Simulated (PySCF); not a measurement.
Ligand exchange on a metal centre used in film growth or etching (Ta OH-CH3). Isolated molecules, 0 K electronic values unless said otherwise. One relaxed conformer stands for each flexible species; it need not be the lowest.

Method: TPSSh-D3(BJ)/def2-TZVP // TPSS-D3(BJ)/def2-SVP run with PySCF. 

```json
[
 {"species": "0 of 5 OH replaced by CH3 ([Ta(OH)5])", "mean distance from the central atom to its bonded neighbours (Å)": "1.938", "charge on the central atom (Mulliken) (e)": "1.56"},
 {"species": "2 of 5 OH replaced by CH3 ([Ta(OH)3(CH3)2])", "mean distance from the central atom to its bonded neighbours (Å)": "2.033", "charge on the central atom (Mulliken) (e)": "___"},
 {"species": "3 of 5 OH replaced by CH3", "mean distance from the central atom to its bonded neighbours (Å)": "___", "charge on the central atom (Mulliken) (e)": "1.30"},
 {"species": "4 of 5 OH replaced by CH3 ([Ta(OH)(CH3)4])", "mean distance from the central atom to its bonded neighbours (Å)": "2.143", "charge on the central atom (Mulliken) (e)": "1.18"}
]
```

Problem. Fill in the missing entries.

Solution. 
- 2 of 5 OH replaced by CH3 ([Ta(OH)3(CH3)2]), charge on the central atom (Mulliken) (e): 1.38
- 3 of 5 OH replaced by CH3, mean distance from the central atom to its bonded neighbours (Å): 2.089
